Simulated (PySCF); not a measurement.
Species: 1-propylimidazole, C₆H₁₀N₂.
Structure used (GFN2-xTB), in Å, numbered top down from 1:
```xyz
18
C6H10N2 angstrom
C      1.972    0.311    0.806
C      1.523   -0.708   -0.233
C      0.429   -0.150   -1.151
N     -0.792    0.112   -0.438
C     -1.727   -0.812   -0.066
C     -2.685   -0.125    0.623
N     -2.356    1.191    0.685
C     -1.224    1.299    0.047
H      1.139    0.607    1.439
H      2.371    1.200    0.322
H      2.749   -0.110    1.438
H      2.371   -1.005   -0.852
H      1.144   -1.601    0.271
H      0.219   -0.866   -1.952
H      0.769    0.787   -1.601
H     -1.638   -1.848   -0.324
H     -3.586   -0.492    1.072
H     -0.687    2.215   -0.097
```

The closed-shell SCF was solved with PySCF and density fitting under several settings on one GFN2-xTB geometry (grid level 2 and gas phase unless stated).

| settings | basis functions | SCF cycles | E (Eh) | HOMO (eV) | LUMO (eV) | dipole (D) |
| --- | --- | --- | --- | --- | --- | --- |
| PBE0/pcSseg-1 | 186 | 14 | -343.7097 | -6.56 | 0.66 | 4.22 |
| PBE0/def2-SVPD | 240 | 14 | -343.5245 | -6.59 | 0.40 | 4.21 |
| PBE0/pcSseg-1, level shift 0.3 Eh, energy threshold 1e-07 Eh | 186 | 10 | -343.7097 | -6.56 | 0.66 | 4.22 |
| PBE0/pcseg-1, IEF-PCM benzene | 162 | 14 | -343.6877 | -6.63 | 0.66 | 4.88 |
| B97-2/def2-SVP, IEF-PCM water, grid level 1, start guess sap | 162 | 14 | -343.8035 | -6.37 | 0.76 | 5.40 |
| B3LYP/6-31G*, grid level 3, fitting basis def2-qzvpp-jkfit | 132 | 11 | -344.1485 | -5.98 | 0.97 | 3.98 |

Question: Estimate the rows for these settings: (1) PBE0/6-31G-J, grid level 1, energy threshold 1e-07 Eh; (2) B97-D/ANO-RCC-VDZP.

Answer: 
```json
{"settings": "PBE0/6-31G-J, grid level 1, energy threshold 1e-07 Eh", "basis functions": "136", "SCF cycles": "9", "E (Eh)": "-343.7002", "HOMO (eV)": "-6.51", "LUMO (eV)": "1.00", "dipole (D)": "4.42"}
{"settings": "B97-D/ANO-RCC-VDZP", "basis functions": "162", "SCF cycles": "15", "E (Eh)": "-343.9876", "HOMO (eV)": "-5.23", "LUMO (eV)": "-0.33", "dipole (D)": "3.99"}
```

Question: Over all rows, what range does the HOMO–LUMO gap span?

Answer: From 4.90 eV (B97-D/ANO-RCC-VDZP) to 7.51 eV (PBE0/6-31G-J, grid level 1, energy threshold 1e-07 Eh). The functional of the narrowest has no exact exchange, that of the widest 25 % exact exchange.

Question: And the dipole moment?

Answer: From 3.98 D (B3LYP/6-31G*, grid level 3, fitting basis def2-qzvpp-jkfit) to 5.40 D (B97-2/def2-SVP, IEF-PCM water, grid level 1, start guess sap); the largest is 1.36 times the smallest, and the median is 4.22 D.

Question: Compare two rows with the functional PBE0: PBE0/pcSseg-1, level shift 0.3 Eh, energy threshold 1e-07 Eh and PBE0/def2-SVPD. Which energy is lower, and by how much?

Answer: PBE0/pcSseg-1, level shift 0.3 Eh, energy threshold 1e-07 Eh (186 functions) lies 0.1852 Eh or 116 kcal/mol below PBE0/def2-SVPD (240 functions). The smaller set gives the lower energy; the two sets aren't nested, so the variational bound doesn't order them by size.

B97-D ran without the empirical dispersion term, which would shift the total energy alone. Cycle counts include a coarse-grid stage where the run had one. All basis functions are spherical, in the Pople sets too. ANO-RCC sets were contracted for a scalar-relativistic Hamiltonian, but ran non-relativistically here. Geometry: GFN2-xTB, one conformer.

Run times: 8 timed runs behind this (inputs of 18 atoms) took 35 s to 5.1 min of wall time each (median 83 s), on one thread of AMD EPYC. Of these: PBE0/pcSseg-1 NMR shielding (2 runs), 68 to 70 s each; B3LYP/6-31G* indirect spin-spin coupling, 83 s; B97-2/def2-SVP indirect spin-spin coupling, 84 s; PBE0/pcseg-1 indirect spin-spin coupling, 84 s; TDDFT PBE0/def2-SVPD, 1.7 min. This isn't a like-for-like benchmark. The hosts were shared with other jobs, which can slow a run.
